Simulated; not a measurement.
Values are calculated unless marked as measured or tabulated.
Gd VI, configuration [Kr] 4d10 4f6 5s2 5p5.

Code: a radial shooting solver on a logarithmic mesh with Libxc functionals. Model: Dirac Kohn-Sham, BLYP, spin-unpolarised, spherical densities, point nucleus; open shells fill j = l - 1/2 first.

Energy parts (Ry):
total: -22550.7079
kinetic: 24598.0288
electron-nucleus: -55131.9714
Hartree: 8480.3889
exchange-correlation: -497.1542

Orbitals (lengths in bohr, moments of r in powers of bohr; r(max) is where P^2 peaks; r(90%) holds 90 % of the orbital's charge):
orbital,occ.,eigenvalue (Ry),<1/r>,r(90%),r(max),<r^4>
1s1/2,2,-3683.795,71.68,0.0396,0.01391,1.141e-06
2s1/2,2,-611.7995,17.10,0.144,0.07916,0.0001808
2p1/2,2,-581.1526,17.08,0.128,0.05980,0.0001119
2p3/2,4,-529.9894,15.09,0.137,0.06563,0.0001469
3s1/2,2,-139.2444,6.231,0.358,0.2245,0.007029
3p1/2,2,-125.9697,6.146,0.351,0.2117,0.006392
3p3/2,4,-115.4771,5.643,0.369,0.2240,0.007837
3d3/2,4,-92.55825,5.521,0.341,0.1780,0.005675
3d5/2,6,-90.27249,5.395,0.347,0.1815,0.006044
4s1/2,2,-31.70459,2.610,0.793,0.5156,0.1718
4p1/2,2,-26.53326,2.505,0.820,0.5198,0.1949
4p3/2,4,-24.18265,2.334,0.862,0.5458,0.2381
4d3/2,4,-15.65685,2.121,0.940,0.5530,0.3340
4d5/2,6,-15.22942,2.079,0.955,0.5614,0.3559
4f5/2,6,-5.12588,1.611,1.31,0.5562,1.323
4f7/2,0,-5.06451,1.596,1.32,0.5607,1.377
5s1/2,2,-7.78512,1.049,1.82,1.172,4.776
5p1/2,2,-6.25392,0.9507,2.00,1.259,6.957
5p3/2,3,-5.86708,0.8956,2.10,1.325,8.449

The highest occupied level is 4f5/2 at -69.741 eV. Summed over all electrons, <r^2> = 28.69 bohr^2, which gives a Langevin (diamagnetic) susceptibility term of -22.7 x 10^-6 cm^3/mol.

Cost: the run behind this needed 0.33 s of wall time on one thread (processor not recorded).
